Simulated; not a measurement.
An input meant for GaMe3 (C₃H₉Ga) (charge 0, singlet; atoms displaced at random, 0.15 Å in each coordinate).

```yaml
crystal:
  periodic: [true, true, true]
  atoms:
    - {symbol: C, position_ang: [1.720442, 0.005073, -0.044785]}
    - {symbol: C, position_ang: [-0.927207, 1.946950, 0.134167]}
    - {symbol: C, position_ang: [-0.898844, -1.678639, -0.157642]}
    - {symbol: Ga, position_ang: [0.166202, 0.146456, -0.046910]}
    - {symbol: H, position_ang: [2.383713, -1.085739, 0.134807]}
    - {symbol: H, position_ang: [2.869014, 0.283186, 0.859701]}
    - {symbol: H, position_ang: [2.229451, 0.844999, -1.038351]}
    - {symbol: H, position_ang: [-1.688432, 1.932219, 0.477310]}
    - {symbol: H, position_ang: [-1.954881, 1.702635, -0.823172]}
    - {symbol: H, position_ang: [-0.189421, 2.758470, -0.250037]}
    - {symbol: H, position_ang: [-2.321927, -1.244558, 0.226897]}
    - {symbol: H, position_ang: [-0.818536, -2.374777, 1.039211]}
    - {symbol: H, position_ang: [-0.994388, -2.359295, -1.038740]}
basis:
  gaussian: {orbitals: cc-pVDZ}
hamiltonian: {xc: {name: r2SCAN0}}
accuracy: high
scf: {omitted_lower_state_checks: [starts]}
output: {forces: true}
```

```sh
$ dft run in.yaml --threads 2 --pin off --events-out ev --progress --plain --max-ram 4352MiB
```

It prints (some lines left out):

```
Error: YAML parse error: error: line 2 column 3: crystal: missing field `lattice` (a structure is typed as `lattice` and `atoms`, a molecule's as `atoms` in Å alone, or read from a run's directory, `checkpoint`)
 --> <input>:2:3
1 | crystal:
2 |   periodic: [true, true, true]
3 |   atoms:
4 |     - {symbol: C, position_ang: [1.720442, 0.005073, -0.044785]}
```

What is wrong with this run?

The species is marked periodic without a cell. The program refused the input.

Cost: the calculation behind this (13 atoms in its input) lasted 0.05 s of wall time on 2 threads of Intel Xeon Platinum 8488C. The host was shared with other jobs. The program was a development build.
